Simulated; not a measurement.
Reaction 2 R1 → P1, each structure at its B3LYP-D3(BJ)/def2-SVP stationary point, reached from a drawn start (curvature not checked).
R1: Br3Ga (SMILES [Br][Ga]([Br])[Br]), charge 0, multiplicity 1.
P1, Br6Ga2 (SMILES [Br][Ga-]1([Br])[Br+][Ga-]([Br])([Br])[Br+]1) (charge 0, multiplicity 1):
```xyz
8

Ga     1.7298    -0.0017     0.0012
Ga    -1.7298     0.0016    -0.0009
Br     0.0017     1.8121     0.0058
Br    -0.0017    -1.8122    -0.0012
Br     2.8152    -0.0068     2.0162
Br     2.8127     0.0018    -2.0152
Br    -2.8178    -0.0010     2.0127
Br    -2.8101     0.0061    -2.0187
```

P less R. No zero-point or thermal terms; no spin–orbit coupling.

Frozen-core correlation throughout. In cc and def2 sets filled d and f shells under p-block atoms count as core.

Programs: an electronic-structure code (Gaussian basis) for Hartree–Fock, density functionals and correlated methods. All values are computed, each at the level named.

Q: One of these levels gives -8.52 kcal/mol for the reaction energy. Which one is it?
(A) wB97M-V/def2-TZVPP
(B) SCS-MP2/cc-pVTZ
(C) HF/cc-pVTZ

A: C, HF/cc-pVTZ. The others give -22.59 (wB97M-V/def2-TZVPP), -20.18 (SCS-MP2/cc-pVTZ)

The program is a quantum-chemistry and plane-wave code.
